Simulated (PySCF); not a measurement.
Cl4H4In2N2, neutral, multiplicity 1. Atoms are numbered in the order given.

```xyz
12

In     0.0000     0.0000     1.6410
In     0.0000     0.0000    -1.6410
N     -1.4843     0.0000     0.0000
H     -2.0943    -0.8217     0.0000
H     -2.0943     0.8217     0.0000
Cl     0.0000     2.0736     2.7614
Cl     0.0000    -2.0736     2.7614
N      1.4843     0.0000     0.0000
H      2.0943    -0.8217     0.0000
H      2.0943     0.8217     0.0000
Cl     0.0000     2.0736    -2.7614
Cl     0.0000    -2.0736    -2.7614
```

Geometry: B3LYP-D3(BJ)/def2-SVP. The isomer is the one that the SMILES or the coordinates give; other isomers of the formula were not compared. The def2 effective core potentials stand for the cores of In; spin–orbit coupling is left out. The values are those of a single conformer.

All values below come from r2SCAN/def2-SVP run with PySCF.

ESP charges are fitted to the potential on shells at 1.4 to 2.0 van der Waals radii. Atomic charges (e):

```csv
atom,Löwdin,ESP fit
In1,0.08,0.48
In2,0.08,0.48
N3,-0.15,-0.52
H4,0.10,0.28
H5,0.10,0.28
Cl6,-0.07,-0.26
Cl7,-0.07,-0.26
N8,-0.15,-0.52
H9,0.10,0.28
H10,0.10,0.28
Cl11,-0.07,-0.26
Cl12,-0.07,-0.26
```
